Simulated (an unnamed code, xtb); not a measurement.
Isomers of C2H2AlN in order of energy

7 gas-phase structures of C2H2AlN, found in a search over its isomers (lower ones may exist). Each was relaxed with GFN2-xTB:

A. `N=C=[CH][Al]`, a singlet
B. `[C]=C=[N][AlH2]`, a triplet
C. a singlet given by its coordinates
D. `C=C=[N][Al]`, a triplet
E. `C=C=[N][Al]`, a singlet
F. a singlet given by its coordinates
G. `C#C[NH][Al]`, a singlet

C (Å):

```
atom    x (Å)    y (Å)   z (Å)
   C  -0.9484  -1.8334  0.5011
   C   0.2096  -1.6075  1.2083
  Al  -1.3726   0.0753  1.4446
   N  -2.0274  -1.3799  0.2409
   H   0.4060  -2.3179  2.0094
   H   1.1007  -1.4692  0.5979
```

Close contacts (Å): C1–C2 1.38, C1–Al3 2.17, C1–N4 1.20, C2–Al3 2.32, Al3–N4 2.00, C2–H5 1.09, C2–H6 1.09.

F (Å):

```csv
atom,x (Å),y (Å),z (Å)
C,1.2676,1.2947,-0.5575
C,0.1942,0.8689,-0.1928
Al,-1.7580,-0.9353,0.4223
N,-1.0126,0.6035,0.2334
H,-2.3787,-2.3673,0.5732
H,2.1805,1.6988,-0.8704
```

Close contacts (Å): C1–C2 1.21, C2–N4 1.31, Al3–N4 1.72, C1–H6 1.05, Al3–H5 1.57.

Question: Make a reasoned guess at their ranking by r2SCAN-D4/def2-SVP single-point energy.

Answer: Calculated order at r2SCAN-D4/def2-SVP: E (0.0), C (7.8), A (21.8), G (26.0), D (50.1), F (60.0), B (78.4) kcal/mol.

Energies above the lowest of each column, in kcal/mol; the last columns are at PBE0-D3(BJ)/def2-SVP geometries and were run for some of them only (a dash: not run or not comparable):

```
structure  GFN2-xTB  HF/STO-3G  r2SCAN-D4/def2-SVP  PBE0-D3(BJ)/def2-SVP  CCSD(T)/def2-TZVPP
        E       0.0        0.0                 0.0                   0.0                 0.0
        C      17.8        5.1                 7.8                   6.4                 2.5
        A      33.2       36.2                21.8                  21.6                21.5
        G      19.3       12.4                26.0                     –                   –
        D         –       55.5                50.1                     –                   –
        F      16.4       70.7                60.0                     –                   –
        B         –       37.3                78.4                     –                   –
```

Every level run on E puts it lowest or level with the lowest. Some further structures that were screened fall inside this span and aren't listed. Flexible structures stand in one conformer each, not always the lowest. Frequencies (PBE0-D3(BJ)/def2-SVP) were run for A, C, E alone. GFN2-xTB has no spin polarisation and isn't compared across spin states. Open shells are spin-unrestricted.

Over these structures GFN2-xTB departs from r2SCAN-D4/def2-SVP by 15.5 kcal/mol on average once a common shift is removed. The r2SCAN-D4/def2-SVP energy: about 0.97 s on a shared host (unnamed code).

Hardware for the timed runs behind this: 2 threads of Arm Neoverse V1. The machines were shared, and the unnamed code was a development build.
